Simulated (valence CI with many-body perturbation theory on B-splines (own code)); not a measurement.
## At LXXII: what the settings do

Computed by configuration interaction combined with many-body perturbation theory (CI+MBPT): four valence electrons over a frozen Dirac-Fock core [Ne], radial functions for each j: 6 s, 6 p, 5 d, 3 f, 1 g, with the one-electron correlation potential Σ1, the two-electron term Σ2, the three-electron term Σ3, Breit, model QED; selected CI, second order for the rest, scaled by the run's own slope (own B-spline code, finite nucleus).

The last digits are not significant, and no measured levels were compared; by estimate large intervals hold to a few tenths of a per cent, small ones and those within an open d or f shell to about a per cent.

The reference run has the lowest level (3s^2 3p1/2^2) J=0 and an ionisation energy of 9329.10 eV. Its largest variational space holds 10000 state functions.

Levels are named by their leading jj configuration (3d3/2^4 stands for four electrons in 3d with j = 3/2), which in mixed levels can hold well under half, so a name can repeat and another be missing.

Changed runs:
A. Breit term on → off; QED terms on → off
B. QED terms on → off
C. Breit term on → off; QED terms on → off; Davidson tolerance 2e-05 → 0.0003
D. Davidson iteration limit 60 → 2 (bad on purpose)

Excitation energies of the reference run in cm⁻¹, and shifts in cm⁻¹:

| Level | Reference | A | B | C | D |
| --- | --- | --- | --- | --- | --- |
| (3s^2 3p1/2 3p3/2) J=1 | 5565140 | +62362 | -4349 | +62362 | 0 |
| (3s^2 3p1/2 3p3/2) J=2 | 5651740 | +68886 | -4294 | +68886 | 0 |
| (3s 3p1/2^2 3p3/2) J=2 | 7284780 | +73093 | +55312 | +73093 | 0 |
| (3s 3p1/2^2 3p3/2) J=1 | 7530760 | +71554 | +45704 | +71554 | 0 |
| (3s^2 3p1/2 3d3/2) J=2 | 7681310 | +91113 | +9897 | +91113 | 0 |
| (3s^2 3p1/2 3d3/2) J=1 | 8134450 | +81657 | +20380 | +81657 | 0 |
| (3s^2 3p1/2 3d5/2) J=2 | 9120040 | +110069 | +7029 | +110069 | +0.1 |
| (3s^2 3p1/2 3d5/2) J=3 | 9137790 | +120370 | +6293 | +120370 | 0 |
| (3s 3p1/2^2 3d3/2) J=1 | 9444220 | +88083 | +70101 | +88083 | 0 |
| (3s 3p1/2^2 3d3/2) J=2 | 9517640 | +92932 | +70092 | +92932 | 0 |
| (3s 3p1/2^2 3d5/2) J=3 | 10837500 | +122115 | +66986 | +122115 | 0 |
| (3s 3p1/2^2 3d5/2) J=2 | 10973200 | +118006 | +67143 | +118006 | 0 |
| Ionisation energy (eV) | 9329.10 | +17.93 | +0.76 | +17.93 | 0 |

Run D: The Davidson iterations stopped at their limit.

Time and hardware: 5 timed runs behind this (1 unconverged or failed) lasted 11 to 12 s of wall time each (median 11 s), on one thread of Arm Neoverse V1. The hosts were shared, so the times are rough.
